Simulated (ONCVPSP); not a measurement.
Pseudopotential generation for rubidium (Rb): ONCV, PBE, scalar-relativistic.

ONCVPSP 4.0.1 was run on this input:

```
# ATOM AND REFERENCE CONFIGURATION
# atsym  z   nc   nv     iexc    psfile
  Rb 37.00    6    3        4      upf
#
#   n    l    f
    1    0    2.00
    2    0    2.00
    2    1    6.00
    3    0    2.00
    3    1    6.00
    3    2   10.00
    4    0    2.00
    4    1    6.00
    5    0    0.75
#
# PSEUDOPOTENTIAL AND OPTIMIZATION
# lmax
    2
#
#   l,   rc,      ep,       ncon, nbas, qcut
    0    2.50    0.00    3    7    5.30
    1    1.80    0.00    4    7    3.90
    2    2.25    0.25    4    7    3.80
#
# LOCAL POTENTIAL
# lloc, lpopt,  rc(5),   dvloc0
    4    1    1.45    0.00
#
# VANDERBILT-KLEINMAN-BYLANDER PROJECTORs
# l, nproj, debl
    0    2    1.10
    1    2    0.60
    2    2    0.50
#
# MODEL CORE CHARGE
# icmod, fcfact, rcfact
    0    0.00    0.00
#
# LOG DERIVATIVE ANALYSIS
# epsh1, epsh2, depsh
   -3.00    5.00    0.02
#
# OUTPUT GRID
# rlmax, drl
    6.00    0.01
#
# TEST CONFIGURATIONS
# ncnf
    4
# nvcnf
#   n    l    f
    3
    4    0    2.00
    4    1    6.00
    5    0    1.00
#
    3
    4    0    2.00
    4    1    6.00
    5    0    0.00
#
    3
    4    0    2.00
    4    1    6.00
    5    0    0.50
#
    3
    4    0    1.00
    4    1    6.00
    5    0    1.00
#
```

Command:

```bash
oncvpsp.x < Rb.dat > Rb.out
```

Output (shortened: citation, most of the input echo, consistency checks and plot data are left out):

```
ONCVPSP  (Optimized Norm-Conservinng Vanderbilt PSeudopotential)
scalar-relativistic version 4.0.1

#   n    l    f        energy (Ha)
    1    0    2.00    -5.5252982E+02
    2    0    2.00    -7.3848503E+01
    2    1    6.00    -6.5469914E+01
    3    0    2.00    -1.0998462E+01
    3    1    6.00    -8.3111499E+00
    3    2   10.00    -3.8677013E+00
    4    0    2.00    -1.2189418E+00
    4    1    6.00    -6.3330136E-01
    5    0    0.75    -1.1565537E-01

Reference configufation results
  iterations    24
  all-electron total energy (Ha)   -2.98117177D+03

Begin loop to  construct optimized pseudo wave functions
and semi-local pseudopoentials for all angular momenta

Calculating optimized projector #   1

 for l=   0

    Fraction of norm inside rc  0.960060
    Optimizing pswf for qcut=   5.29 a_B^-1,  ecut=  14.01 Ha
    Residual kinetic energy error=  1.49D-07 Ha

    Energy error per electron        Cutoff
         Ha          eV             Ha
         0.01000     0.27211        2.77
         0.00100     0.02721        7.44
         0.00010     0.00272        9.69
         0.00001     0.00027       11.24

Calculating optimized projector #   2

 for l=   0

    Fraction of norm inside rc  0.051434
    Optimizing pswf for qcut=   5.29 a_B^-1,  ecut=  14.01 Ha
    Residual kinetic energy error=  6.61D-08 Ha

    Energy error per electron        Cutoff
         Ha          eV             Ha
         0.01000     0.27211        1.68
         0.00100     0.02721        5.55
         0.00010     0.00272        8.79
         0.00001     0.00027       10.76

WARNING wellstate: negative energy specified for n= 5 l=  1
WARNING scattering state with energy  0.25000000
WARNING will be used for the first projector

   Wellstate for l =  1  n =  5
     eigenvalue =   0.2500
     asymptotic potential =   0.7500
     half-point radius =  4.8138

Calculating optimized projector #   1

 for l=   1

    Fraction of norm inside rc  0.608764
    Optimizing pswf for qcut=   3.90 a_B^-1,  ecut=   7.60 Ha
    Residual kinetic energy error=  1.24D-03 Ha

    Energy error per electron        Cutoff
         Ha          eV             Ha
         0.01000     0.27211        4.76
         0.00100     0.02721       10.41
         0.00010     0.00272       40.59
         0.00001     0.00027       48.40

Calculating optimized projector #   2

 for l=   1

    Fraction of norm inside rc  0.110118
    Optimizing pswf for qcut=   3.90 a_B^-1,  ecut=   7.60 Ha
    Residual kinetic energy error=  5.30D-04 Ha

    Energy error per electron        Cutoff
         Ha          eV             Ha
         0.01000     0.27211        4.29
         0.00100     0.02721        6.13
         0.00010     0.00272       19.15
         0.00001     0.00027       40.20

   Wellstate for l =  2  n =  5
     eigenvalue =   0.2500
     asymptotic potential =   0.7500
     half-point radius =  8.5994

   Wellstate for l =  2  n =  5
     eigenvalue =   0.7500
     asymptotic potential =   1.2500
     half-point radius =  4.5429

Calculating optimized projector #   1

 for l=   2

    Fraction of norm inside rc  0.190620
    Optimizing pswf for qcut=   3.79 a_B^-1,  ecut=   7.19 Ha
    Residual kinetic energy error=  1.64D-03 Ha

    Energy error per electron        Cutoff
         Ha          eV             Ha
         0.01000     0.27211        5.13
         0.00100     0.02721        7.82
         0.00010     0.00272       27.27
         0.00001     0.00027       33.89

Calculating optimized projector #   2

 for l=   2

    Fraction of norm inside rc  0.269686
    Optimizing pswf for qcut=   3.79 a_B^-1,  ecut=   7.19 Ha
    Residual kinetic energy error=  6.16D-03 Ha

    Energy error per electron        Cutoff
         Ha          eV             Ha
         0.01000     0.27211        6.61
         0.00100     0.02721        9.22
         0.00010     0.00272       21.82
         0.00001     0.00027       44.66

Construct Vanderbilt / Kleinmman-Bylander projectors

B matrix Hermiticity error, ll=   0
   1   2    4.6151E-05

  Orthonormal projector coefficients  4.1780E+00  7.2409E-01

B matrix Hermiticity error, ll=   1
   1   2    5.9112E-05

  Orthonormal projector coefficients  4.1701E+00  1.3068E+00

B matrix Hermiticity error, ll=   2
   1   2   -1.9671E-05

  Orthonormal projector coefficients -1.4165E+01  1.4223E+00

Pseudoatom total energy  -24.263998

Diagnostic tests using Vanderbilt-Kleinman-Bylander pseudopotentials
  1 or more projectors used as specified by nproj input data

   l    rcore       rmatch      e in        delta e   norm test  slope test

   0   2.5088412   2.5850151  -1.2189418   0.0000010   1.0000829   1.0000774
   0   2.5088412   2.5850151  -0.1156554   0.0000009   1.0000196   1.0000081

   1   1.8054449   1.8602621  -0.6333014  -0.0000038   1.0000600   1.0000741
   1   1.8054449   1.8602621   0.2500000   0.0000001   1.0001628   1.0001628

   2   2.2527320   2.3211298   0.2500000  -0.0000010   1.0000620   1.0000620
   2   2.2527320   2.3211298   0.7500000  -0.0000039   1.0001220   1.0001220

 Testing for bound ghosts
   n   l    E NL Schr. Eq   E Basis Diag.   E Cutoff

   1   0       -1.218941       -1.218941     30.26
   2   0       -0.115655       -0.085582     30.26

   2   1       -0.633305       -0.632466     68.08

   3   2       -0.027006        0.023140     50.81

 Testing for highly-localized positive-energy ghosts
       l    <radius>/rc     E Basis Diag.   E Cutoff

       2        0.347320       11.047367     50.81  WARNING - GHOST(+)

Test configuration 0

   n   l     f        eae           eps        diff
   1   0  2.0000 -552.52981929
   2   0  2.0000  -73.84850291
   2   1  6.0000  -65.46991412
   3   0  2.0000  -10.99846159
   3   1  6.0000   -8.31114993
   3   2 10.0000   -3.86770131
   4   0  2.0000   -1.21894176   -1.21894075    1.02D-06
   4   1  6.0000   -0.63330136   -0.63330512   -3.76D-06
   5   0  0.7500   -0.11565537   -0.11565450    8.67D-07

    Total energies and differences
      AE_ref= -2.98117177D+03  AE_tst= -2.98117177D+03  dif=  0.00D+00
      PS_ref= -2.42639984D+01  PS_tst= -2.42639984D+01  dif= -2.49D-14
      PSP excitation error=  2.49D-14

Test configuration 1

   n   l     f        eae           eps        diff
   1   0  2.0000 -552.48263653
   2   0  2.0000  -73.80135132
   2   1  6.0000  -65.42276314
   3   0  2.0000  -10.95133622
   3   1  6.0000   -8.26402806
   3   2 10.0000   -3.82058588
   4   0  2.0000   -1.17206890   -1.17203614    3.28D-05
   4   1  6.0000   -0.58667428   -0.58667422    6.13D-08
   5   0  1.0000   -0.08200647   -0.08200536    1.11D-06

    Total energies and differences
      AE_ref= -2.98117177D+03  AE_tst= -2.98119643D+03  dif= -2.47D-02
      PS_ref= -2.42639984D+01  PS_tst= -2.42886635D+01  dif= -2.47D-02
      PSP excitation error=  8.84D-07

Test configuration 2

   n   l     f        eae           eps        diff
   1   0  2.0000 -552.69541296
   2   0  2.0000  -74.01395381
   2   1  6.0000  -65.63535569
   3   0  2.0000  -11.16379316
   3   1  6.0000   -8.47646182
   3   2 10.0000   -4.03298005
   4   0  2.0000   -1.38291274   -1.38308215   -1.69D-04
   4   1  6.0000   -0.79564317   -0.79567788   -3.47D-05

    Total energies and differences
      AE_ref= -2.98117177D+03  AE_tst= -2.98104379D+03  dif=  1.28D-01
      PS_ref= -2.42639984D+01  PS_tst= -2.41360168D+01  dif=  1.28D-01
      PSP excitation error= -6.51D-06

Test configuration 3

   n   l     f        eae           eps        diff
   1   0  2.0000 -552.58119750
   2   0  2.0000  -73.89984079
   2   1  6.0000  -65.52125044
   3   0  2.0000  -11.04976564
   3   1  6.0000   -8.36244902
   3   2 10.0000   -3.91899164
   4   0  2.0000   -1.26989415   -1.26993719   -4.30D-05
   4   1  6.0000   -0.68387366   -0.68388392   -1.03D-05
   5   0  0.5000   -0.15144507   -0.15144527   -1.98D-07

    Total energies and differences
      AE_ref= -2.98117177D+03  AE_tst= -2.98113843D+03  dif=  3.33D-02
      PS_ref= -2.42639984D+01  PS_tst= -2.42306592D+01  dif=  3.33D-02
      PSP excitation error= -1.34D-06

Test configuration 4

   n   l     f        eae           eps        diff
   1   0  2.0000 -553.01170981
   2   0  2.0000  -74.32382886
   2   1  6.0000  -65.94554377
   3   0  2.0000  -11.46861782
   3   1  6.0000   -8.78083949
   3   2 10.0000   -4.33608565
   4   0  1.0000   -1.61245916   -1.62275763   -1.03D-02
   4   1  6.0000   -1.00026652   -1.00355357   -3.29D-03
   5   0  1.0000   -0.29902345   -0.29941621   -3.93D-04

    Total energies and differences
      AE_ref= -2.98117177D+03  AE_tst= -2.97980969D+03  dif=  1.36D+00
      PS_ref= -2.42639984D+01  PS_tst= -2.28968543D+01  dif=  1.37D+00
      PSP excitation error= -5.07D-03
```

The run took about 5.3 s on one core of a shared server CPU.
